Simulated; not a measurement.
Fractional charge and spin in the 7s shell of neptunium: the spin-up occupation runs from 0 to 1 and the spin-down occupation from 0 to 1; the fullest corner is Np, [Rn] 5f(up 2, down 2) 6d(up 0.5, down 0.5) 7s(up 1, down 1). Method: scalar-relativistic Kohn-Sham, BLYP, spin-polarised, spherical densities, finite nucleus; Fermi nuclear charge, rms radius of each element as measured or else 0.836 A^(1/3) + 0.57 fm; computed with a radial shooting solver on a logarithmic mesh with Libxc functionals. Energy (eV) minus the two flat planes that join the four corners (they meet along the diagonal where the two added fractions sum to one electron); zero is where a piecewise linear energy would lie.

down \ up,0,0.5,1
0,0.000,-0.705,0.000
0.5,-0.705,0.114,-0.627
1,0.000,-0.627,0.000

Corners above the fullest one (they belong to Np+ and the next ion): (up 1, down 0) 6.618 eV, (up 0, down 1) 6.618 eV, (up 0, down 0) 19.039 eV. With half an added electron in each spin the energy lies 0.114 eV from the planes, and with half an added electron in spin up alone -0.705 eV. The planes are only a guide here: the flat-plane condition holds for ground states with one frontier orbital, while this shell lies below other occupied shells, so the corners above the fullest one are inner-hole states and not the ground states of those ions.

Time and hardware: 6 timed runs behind this took 0.47 to 0.49 s of wall time each (median 0.48 s), on one thread (processor not recorded).
